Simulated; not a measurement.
Values are calculated unless marked as measured or tabulated.
Ne, 10 electrons, occupied as [Ne].

Code: a radial shooting solver on a logarithmic mesh with Libxc functionals. Model: non-relativistic Kohn-Sham, SCAN, spin-unpolarised, spherical densities, point nucleus; meta-GGA in the generalised Kohn-Sham scheme.

Energy parts (Ry):
part                      energy
total                 -257.90541
kinetic                257.31884
electron-nucleus      -622.32654
Hartree                132.08033
exchange-correlation   -24.97803

Orbitals (lengths in bohr, moments of r in powers of bohr; <r^-3> diverges for s and p1/2; r(90%) holds 90 % of the orbital's charge):
| orbital | occ. | eigenvalue (Ry) | <r> | r(90%) | <r^2> | <r^-3> |
|---|---|---|---|---|---|---|
| 1s | 2 | -61.48750 | 0.1581 | 0.283 | 0.03373 | - |
| 2s | 2 | -2.81942 | 0.8963 | 1.45 | 0.9798 | - |
| 2p | 6 | -1.02846 | 0.9733 | 1.71 | 1.266 | 11.24 |

The highest occupied level is 2p at -13.993 eV. The electron density at the nucleus is 620.7 e/bohr^3. Virial ratio -V/T = 2.00228. The density falls to 0.001 e/bohr^3 at r = 2.94 bohr. Summed over all electrons, <r^2> = 9.622 bohr^2, which gives a Langevin (diamagnetic) susceptibility term of -7.62 x 10^-6 cm^3/mol.

Cost: the calculation behind this needed 0.06 s of wall time on one thread of AMD EPYC 7R43. The host was shared, so the time is rough.
